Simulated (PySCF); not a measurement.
Species: CH7B2NO.
Structure used (PBE0-D3(BJ)/def2-SVP), in Å, numbered top down from 1:
```
atom  x, y, z in Å
B1     2.6098    0.1477   -0.2891
N2     1.3281   -0.4310   -0.3274
B3     0.0927    0.2061    0.0254
O4    -1.0420   -0.5189   -0.0745
C5    -2.3020   -0.0089    0.2699
H6     3.5722   -0.5111   -0.6116
H7     2.7256    1.2969    0.0671
H8     1.2480   -1.3989   -0.6288
H9     0.0818    1.3570    0.4003
H10   -2.9820   -0.0937   -0.5920
H11   -2.7255   -0.5967    1.0997
H12   -2.2469    1.0486    0.5771
```

The closed-shell ground state was solved at several levels (PySCF, density fitting, gas phase, non-relativistic).

| level | basis functions | HOMO (eV) | LUMO (eV) | gap (eV) | dipole (D) |
| --- | --- | --- | --- | --- | --- |
| mPW1PW91/pcSseg-2 | 278 | -8.51 | -0.53 | 7.98 | 2.01 |
| B3LYP/pcJ-1 | 205 | -8.20 | -0.66 | 7.54 | 2.18 |
| PBE0/def2-SVPD | 159 | -8.53 | -0.52 | 8.01 | 2.01 |

What might PBE0/pcSseg-1 (120 basis functions) give for the same quantities?

HOMO -8.47 eV, LUMO -0.45 eV, gap 8.02 eV, dipole 2.16 D.

How far do the dipole and the HOMO energy spread over the levels?

The dipole runs from 2.01 to 2.18 D (mean 2.09 D) and the HOMO from -8.53 to -8.20 eV.

One conformer stands for the species.

Wall-clock times with 12 atoms in the input: PBE0/pcSseg-1 NMR shielding, 9 s; B3LYP/pcJ-1 indirect spin-spin coupling, 20 s; mPW1PW91/pcSseg-2 NMR shielding, 29 s; TDDFT PBE0/def2-SVPD, 89 s. They ran on one thread (processor not recorded). Each time covers all that its run computed.
